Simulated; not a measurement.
Molecular dynamics of C₃H₄SSi

Input:

```yaml
crystal:
  periodic: [false, false, false]
  atoms:
    - { symbol: Si, position_ang: [-0.806693, -0.872945, -1.423856] }
    - { symbol: C, position_ang: [-0.558921, -0.205496, 0.259257] }
    - { symbol: C, position_ang: [0.323578, 0.46427, 0.965709] }
    - { symbol: C, position_ang: [1.345697, 1.146571, 1.494459] }
    - { symbol: S, position_ang: [2.50216, 1.957386, 2.213051] }
    - { symbol: H, position_ang: [-2.067947, -0.260057, -1.960819] }
    - { symbol: H, position_ang: [0.286255, -0.65511, -2.441666] }
    - { symbol: H, position_ang: [-1.021752, -2.352549, -1.285182] }
    - { symbol: H, position_ang: [0.086125, 0.731731, 2.161946] }
magnetization:
  spin_polarized: true
basis:
  gaussian: { orbitals: "6-31G*" }
hamiltonian:
  xc: pbe
  dispersion: d4
md:
  timestep: 0.5
  n_steps: 113
  ensemble: nve
  temperature: 100.0
  initial_velocities: maxwell_boltzmann
  seed: 5753
```

Command:

```bash
$ dft run input.yaml --threads 2 --pin off --max-ram 3072MiB --backend cpu --events-out ev --progress --plain --runs-dir out
```

It starts at the highest image of a converged band. Of that band: Neighbouring images differ by up to 2.4 eV, so the band resolves the path poorly. A vibrational analysis at the climbing image gives one clearly imaginary mode, 995i cm⁻¹: a first-order saddle point.

Output, in part (step lines, the closing report, with atoms numbered from 0):

```
md step     0: t =     0.00 fs  T =   100.0 K  F+E_penalty+E_count = -21870.29240915 eV  E_kin = 0.090482 eV  conserved = -21870.20192715 eV  (135 SCF iters)
md step     1: t =     0.50 fs  T =    98.9 K  F+E_penalty+E_count = -21870.29145045 eV  E_kin = 0.089530 eV  conserved = -21870.20192087 eV  (36 SCF iters)
md step     2: t =     1.00 fs  T =    95.9 K  F+E_penalty+E_count = -21870.28867544 eV  E_kin = 0.086773 eV  conserved = -21870.20190207 eV  (36 SCF iters)
md step     3: t =     1.50 fs  T =    91.2 K  F+E_penalty+E_count = -21870.28438412 eV  E_kin = 0.082511 eV  conserved = -21870.20187296 eV  (36 SCF iters)
md step     4: t =     2.00 fs  T =    85.3 K  F+E_penalty+E_count = -21870.27903792 eV  E_kin = 0.077200 eV  conserved = -21870.20183762 eV  (36 SCF iters)
md step     5: t =     2.50 fs  T =    78.9 K  F+E_penalty+E_count = -21870.27319634 eV  E_kin = 0.071395 eV  conserved = -21870.20180100 eV  (35 SCF iters)
md step     6: t =     3.00 fs  T =    72.6 K  F+E_penalty+E_count = -21870.26743916 eV  E_kin = 0.065671 eV  conserved = -21870.20176797 eV  (37 SCF iters)
md step     7: t =     3.50 fs  T =    66.9 K  F+E_penalty+E_count = -21870.26228789 eV  E_kin = 0.060544 eV  conserved = -21870.20174340 eV  (35 SCF iters)
[... lines left out ...]
Total energy: -21870.54979763 eV, -803.7278806717 hartree
Atom 0 at    -0.742293    -0.834943    -1.394893 Å, force     0.859352     0.109980     0.646850 eV/Å
Atom 1 at    -0.302382    -0.131552     0.283161 Å, force    -0.410235    -0.335855    -1.130386 eV/Å
Atom 2 at     0.155632     0.552334     1.349290 Å, force    -1.899551    -1.350964     0.171430 eV/Å
Atom 3 at     1.376547     1.124702     1.155232 Å, force     2.063145     1.290504     0.598770 eV/Å
Atom 4 at     2.409482     1.871768     2.151246 Å, force     0.007169    -0.130460    -0.590990 eV/Å
Atom 5 at    -1.889098    -0.023677    -1.868579 Å, force    -0.228912     0.107339    -0.124480 eV/Å
Atom 6 at     0.402447    -0.755582    -2.403429 Å, force    -0.331410    -0.016619     0.266921 eV/Å
Atom 7 at    -1.128961    -2.282134    -1.229258 Å, force     0.008611     0.157502    -0.007087 eV/Å
Atom 8 at    -0.371595     0.519880     2.320983 Å, force    -0.068169     0.168572     0.168972 eV/Å
Dipole moment:    -0.406470    -0.254359    -0.148221 e Å
```

The steps, from the saved trajectory:

```json
{"time (fs)": "0.0", "T (K)": "100", "potential energy less start (eV)": "0.000", "conserved less start (meV/atom)": "0.00"}
{"time (fs)": "1.5", "T (K)": "91", "potential energy less start (eV)": "0.008", "conserved less start (meV/atom)": "0.01"}
{"time (fs)": "3.0", "T (K)": "73", "potential energy less start (eV)": "0.025", "conserved less start (meV/atom)": "0.02"}
{"time (fs)": "4.5", "T (K)": "59", "potential energy less start (eV)": "0.037", "conserved less start (meV/atom)": "0.02"}
{"time (fs)": "6.0", "T (K)": "57", "potential energy less start (eV)": "0.039", "conserved less start (meV/atom)": "0.02"}
{"time (fs)": "7.5", "T (K)": "61", "potential energy less start (eV)": "0.035", "conserved less start (meV/atom)": "0.01"}
{"time (fs)": "9.0", "T (K)": "67", "potential energy less start (eV)": "0.030", "conserved less start (meV/atom)": "0.02"}
{"time (fs)": "10.5", "T (K)": "77", "potential energy less start (eV)": "0.021", "conserved less start (meV/atom)": "0.02"}
{"time (fs)": "12.0", "T (K)": "100", "potential energy less start (eV)": "0.000", "conserved less start (meV/atom)": "0.02"}
{"time (fs)": "13.5", "T (K)": "138", "potential energy less start (eV)": "-0.034", "conserved less start (meV/atom)": "0.02"}
{"time (fs)": "15.0", "T (K)": "181", "potential energy less start (eV)": "-0.073", "conserved less start (meV/atom)": "0.01"}
{"time (fs)": "16.5", "T (K)": "220", "potential energy less start (eV)": "-0.109", "conserved less start (meV/atom)": "0.01"}
{"time (fs)": "18.0", "T (K)": "254", "potential energy less start (eV)": "-0.139", "conserved less start (meV/atom)": "0.01"}
{"time (fs)": "19.5", "T (K)": "288", "potential energy less start (eV)": "-0.170", "conserved less start (meV/atom)": "0.01"}
{"time (fs)": "21.0", "T (K)": "321", "potential energy less start (eV)": "-0.200", "conserved less start (meV/atom)": "0.00"}
{"time (fs)": "22.5", "T (K)": "344", "potential energy less start (eV)": "-0.221", "conserved less start (meV/atom)": "0.00"}
{"time (fs)": "24.0", "T (K)": "350", "potential energy less start (eV)": "-0.226", "conserved less start (meV/atom)": "0.00"}
{"time (fs)": "25.5", "T (K)": "342", "potential energy less start (eV)": "-0.219", "conserved less start (meV/atom)": "0.01"}
{"time (fs)": "27.0", "T (K)": "333", "potential energy less start (eV)": "-0.211", "conserved less start (meV/atom)": "0.02"}
{"time (fs)": "28.5", "T (K)": "336", "potential energy less start (eV)": "-0.213", "conserved less start (meV/atom)": "0.03"}
{"time (fs)": "30.0", "T (K)": "354", "potential energy less start (eV)": "-0.230", "conserved less start (meV/atom)": "0.02"}
{"time (fs)": "31.5", "T (K)": "376", "potential energy less start (eV)": "-0.249", "conserved less start (meV/atom)": "0.00"}
{"time (fs)": "33.0", "T (K)": "388", "potential energy less start (eV)": "-0.260", "conserved less start (meV/atom)": "0.00"}
{"time (fs)": "34.5", "T (K)": "390", "potential energy less start (eV)": "-0.263", "conserved less start (meV/atom)": "0.01"}
{"time (fs)": "36.0", "T (K)": "391", "potential energy less start (eV)": "-0.263", "conserved less start (meV/atom)": "0.01"}
{"time (fs)": "37.5", "T (K)": "387", "potential energy less start (eV)": "-0.260", "conserved less start (meV/atom)": "0.00"}
{"time (fs)": "39.0", "T (K)": "371", "potential energy less start (eV)": "-0.245", "conserved less start (meV/atom)": "0.00"}
{"time (fs)": "40.5", "T (K)": "341", "potential energy less start (eV)": "-0.218", "conserved less start (meV/atom)": "0.01"}
{"time (fs)": "42.0", "T (K)": "309", "potential energy less start (eV)": "-0.189", "conserved less start (meV/atom)": "0.02"}
{"time (fs)": "43.5", "T (K)": "288", "potential energy less start (eV)": "-0.170", "conserved less start (meV/atom)": "0.02"}
{"time (fs)": "45.0", "T (K)": "283", "potential energy less start (eV)": "-0.166", "conserved less start (meV/atom)": "0.02"}
{"time (fs)": "46.5", "T (K)": "290", "potential energy less start (eV)": "-0.172", "conserved less start (meV/atom)": "0.01"}
{"time (fs)": "48.0", "T (K)": "305", "potential energy less start (eV)": "-0.186", "conserved less start (meV/atom)": "0.01"}
{"time (fs)": "49.5", "T (K)": "330", "potential energy less start (eV)": "-0.208", "conserved less start (meV/atom)": "0.01"}
{"time (fs)": "51.0", "T (K)": "364", "potential energy less start (eV)": "-0.238", "conserved less start (meV/atom)": "0.01"}
{"time (fs)": "52.5", "T (K)": "398", "potential energy less start (eV)": "-0.269", "conserved less start (meV/atom)": "-0.01"}
{"time (fs)": "54.0", "T (K)": "413", "potential energy less start (eV)": "-0.283", "conserved less start (meV/atom)": "-0.02"}
{"time (fs)": "55.5", "T (K)": "401", "potential energy less start (eV)": "-0.273", "conserved less start (meV/atom)": "-0.01"}
```

All steps were run. The conserved energy stayed within 0.026 meV per atom of its start (net change 0.0028 meV per atom), so the integration is sound. The system heated up, since it started high on the potential surface and ran downhill. A run of 0.057 ps of so small a system gives no equilibrium averages.

The step under study would form C3–H9 and break C4–H9. These pairs go: C3–H9 1.25 → 1.11 Å, C4–H9 1.48 → 2.19 Å. In the last frame they stand as after the step (other bonds may differ from the relaxed reactants and products). It ends as one piece, C3H4SSi. Pairs count as bonded within 1.25 times the sum of covalent radii (0.12 Å more for H–H).

Last frame:

```xyz
9
Properties=species:S:1:pos:R:3
Si -0.742 -0.835 -1.395
C -0.302 -0.132 0.283
C 0.156 0.552 1.349
C 1.377 1.125 1.155
S 2.409 1.872 2.151
H -1.889 -0.024 -1.869
H 0.402 -0.756 -2.403
H -1.129 -2.282 -1.229
H -0.372 0.520 2.321
```

The run took 6.1 min on 2 threads of Arm Neoverse V1 (shared host), peak memory 0.21 GiB.
